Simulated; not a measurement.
Born–Oppenheimer molecular dynamics of CH4AlFSi (8 atoms, charge 0, multiplicity 1). It starts from a relaxed structure.

Computed with an electronic-structure code, RKS PBE0-D4/def2-SVP.

```
ensemble                      : NVE (velocity Verlet)
time step                     : 0.5 fs
steps asked                   : 300
starting velocities drawn for : 700 K
seed                          : 743663
```

Frames 5 fs apart, positions in Å, forces in eV/Å.

Velocities at 20.0 fs (Å/ps):

```
F 0.76 -0.01 -2.48
Al -0.73 0.78 2.42
C 1.10 0.25 3.75
Si -0.14 -0.97 0.20
H -9.11 -5.65 -7.91
H 7.55 -0.32 -22.20
H -12.91 -5.68 -14.72
H 10.29 15.23 -23.61
```

```xyz
8
Properties=species:S:1:pos:R:3:forces:R:3 time_fs=20.0 energy_less_start_eV=0.410 T=173
F -0.687 0.284 3.114 0.41 0.00 -1.04
Al -0.354 0.044 1.467 -0.44 0.05 -0.80
C 0.573 0.685 -0.184 1.45 -1.03 1.43
Si -0.461 -0.774 -0.826 0.44 -1.20 1.38
H 1.510 0.101 0.205 -0.94 0.31 -0.26
H 1.078 1.431 -0.786 -0.18 0.82 -0.34
H -1.614 -0.473 -1.652 -0.67 0.34 -0.43
H 0.160 -2.076 -1.364 -0.07 0.71 0.06
8
Properties=species:S:1:pos:R:3:forces:R:3 time_fs=25.0 energy_less_start_eV=0.350 T=251
F -0.681 0.284 3.096 0.21 0.07 -0.35
Al -0.359 0.048 1.474 -0.22 0.00 -1.43
C 0.590 0.684 -0.160 -0.32 0.81 -0.56
Si -0.462 -0.783 -0.821 -1.13 0.13 0.49
H 1.429 0.075 0.160 1.13 -0.64 0.35
H 1.049 1.450 -0.859 -0.62 -0.29 0.90
H -1.692 -0.477 -1.724 0.71 0.00 0.69
H 0.210 -1.937 -1.475 0.23 -0.08 -0.09
8
Properties=species:S:1:pos:R:3:forces:R:3 time_fs=30.0 energy_less_start_eV=0.258 T=369
F -0.673 0.285 3.074 0.02 0.11 0.23
Al -0.366 0.052 1.469 0.20 -0.12 -1.86
C 0.607 0.687 -0.137 -0.11 -2.03 1.29
Si -0.471 -0.791 -0.811 0.01 0.11 0.73
H 1.489 -0.014 0.153 -0.52 0.98 -0.37
H 0.918 1.474 -0.794 0.48 0.91 -0.24
H -1.650 -0.468 -1.670 -0.10 0.18 0.12
H 0.304 -1.799 -1.599 0.03 -0.15 0.10
8
Properties=species:S:1:pos:R:3:forces:R:3 time_fs=35.0 energy_less_start_eV=0.209 T=432
F -0.664 0.287 3.054 -0.08 0.06 0.28
Al -0.372 0.055 1.448 0.22 -0.29 -1.12
C 0.620 0.665 -0.098 -0.91 1.25 -0.59
Si -0.479 -0.799 -0.794 1.16 -0.30 0.38
H 1.507 0.058 0.091 0.90 -0.10 0.10
H 0.852 1.603 -0.703 -0.09 -1.02 0.82
H -1.635 -0.414 -1.591 -0.67 0.29 -0.37
H 0.397 -1.691 -1.694 -0.52 0.11 0.50
8
Properties=species:S:1:pos:R:3:forces:R:3 time_fs=40.0 energy_less_start_eV=0.216 T=423
F -0.656 0.290 3.038 -0.10 -0.02 -0.07
Al -0.376 0.055 1.418 0.07 -0.56 0.27
C 0.621 0.653 -0.063 0.77 -0.90 0.42
Si -0.480 -0.808 -0.775 -0.72 0.85 -0.27
H 1.644 0.161 0.033 -0.78 0.29 0.10
H 0.785 1.613 -0.493 0.06 1.18 -0.75
H -1.729 -0.308 -1.568 0.78 -0.28 0.42
H 0.388 -1.578 -1.693 -0.07 -0.55 -0.11
8
Properties=species:S:1:pos:R:3:forces:R:3 time_fs=45.0 energy_less_start_eV=0.278 T=343
F -0.649 0.293 3.020 -0.12 -0.08 -0.33
Al -0.379 0.050 1.390 -0.25 -0.76 1.63
C 0.634 0.641 -0.028 0.59 2.35 -1.08
Si -0.486 -0.811 -0.758 -0.09 0.65 -0.18
H 1.677 0.295 0.006 0.15 -0.31 0.17
H 0.710 1.728 -0.381 -0.31 -1.28 -0.03
H -1.685 -0.251 -1.475 0.11 -0.05 -0.11
H 0.350 -1.583 -1.704 -0.07 -0.52 -0.08
8
Properties=species:S:1:pos:R:3:forces:R:3 time_fs=50.0 energy_less_start_eV=0.293 T=324
F -0.644 0.295 2.999 -0.18 -0.07 -0.12
Al -0.385 0.039 1.376 -0.17 -0.72 1.81
C 0.657 0.661 -0.009 0.55 -0.65 -0.36
Si -0.491 -0.808 -0.742 1.17 -0.18 -0.42
H 1.727 0.374 0.016 -0.17 -0.05 0.08
H 0.576 1.676 -0.319 -0.07 1.22 -0.91
H -1.625 -0.198 -1.414 -0.66 0.32 -0.62
H 0.286 -1.698 -1.721 -0.47 0.14 0.54
8
Properties=species:S:1:pos:R:3:forces:R:3 time_fs=55.0 energy_less_start_eV=0.246 T=385
F -0.641 0.296 2.977 -0.26 0.00 0.57
Al -0.391 0.021 1.377 0.07 -0.35 0.88
C 0.687 0.685 -0.003 -0.54 0.96 -1.04
Si -0.489 -0.806 -0.730 -0.52 1.06 -0.73
H 1.766 0.434 0.041 -0.19 0.27 -0.13
H 0.441 1.728 -0.409 0.70 -1.25 0.17
H -1.669 -0.100 -1.465 0.70 -0.46 0.28
H 0.130 -1.804 -1.636 0.04 -0.22 0.00
8
Properties=species:S:1:pos:R:3:forces:R:3 time_fs=60.0 energy_less_start_eV=0.195 T=450
F -0.641 0.297 2.962 -0.30 0.09 1.29
Al -0.397 0.000 1.386 0.40 0.08 -0.33
C 0.707 0.717 -0.012 -0.67 -1.73 0.22
Si -0.489 -0.796 -0.724 0.08 0.58 -0.42
H 1.788 0.545 0.042 0.18 0.03 -0.11
H 0.435 1.620 -0.510 0.01 1.14 -0.68
H -1.589 -0.086 -1.476 0.14 -0.12 0.01
H -0.026 -1.953 -1.537 0.16 -0.07 0.01
8
Properties=species:S:1:pos:R:3:forces:R:3 time_fs=65.0 energy_less_start_eV=0.302 T=312
F -0.645 0.299 2.963 -0.23 0.08 1.34
Al -0.400 -0.020 1.392 0.39 0.56 -0.66
C 0.713 0.729 -0.025 -0.22 0.21 -1.10
Si -0.488 -0.782 -0.721 1.08 -0.86 -0.19
H 1.832 0.659 0.019 -0.61 -0.23 -0.01
H 0.472 1.625 -0.693 0.21 -0.85 0.89
H -1.491 -0.090 -1.499 -0.73 0.43 -0.57
H -0.147 -2.104 -1.430 0.09 0.67 0.29
8
Properties=species:S:1:pos:R:3:forces:R:3 time_fs=70.0 energy_less_start_eV=0.364 T=232
F -0.651 0.302 2.980 -0.06 -0.05 0.65
Al -0.399 -0.035 1.393 0.24 1.06 -0.20
C 0.711 0.736 -0.052 -0.67 -1.27 0.21
Si -0.480 -0.772 -0.721 -0.43 0.57 -0.80
H 1.798 0.718 -0.006 0.59 -0.55 0.17
H 0.525 1.543 -0.744 -0.54 0.80 -0.26
H -1.510 -0.032 -1.611 0.49 -0.49 0.51
H -0.237 -2.129 -1.272 0.37 -0.07 -0.27
8
Properties=species:S:1:pos:R:3:forces:R:3 time_fs=75.0 energy_less_start_eV=0.344 T=257
F -0.659 0.304 3.005 0.12 -0.20 -0.20
Al -0.397 -0.041 1.393 0.00 1.29 0.58
C 0.700 0.723 -0.081 0.43 -0.18 -0.36
Si -0.475 -0.759 -0.726 -0.21 0.09 -0.43
H 1.826 0.660 -0.003 -0.80 -0.24 -0.10
H 0.486 1.570 -0.794 0.05 -0.43 0.78
H -1.451 -0.063 -1.635 0.00 -0.22 0.13
H -0.244 -2.155 -1.169 0.42 -0.11 -0.39
```

Of the whole run (150 fs, mean temperature of the second half 364 K): The conserved energy stayed within 0.23 meV per atom of its start (net change 0.11 meV per atom), so the integration is sound. The temperature averaged 0.52 of the 700 K drawn at the start: a run that starts near a minimum puts about half its kinetic energy into the potential. A run of 0.15 ps of so small a system gives no equilibrium averages.

The run took 12 min on 1 thread of AMD EPYC 7R43 64-Core Processor (Zen 3) (shared host), peak memory 0.15 GiB.
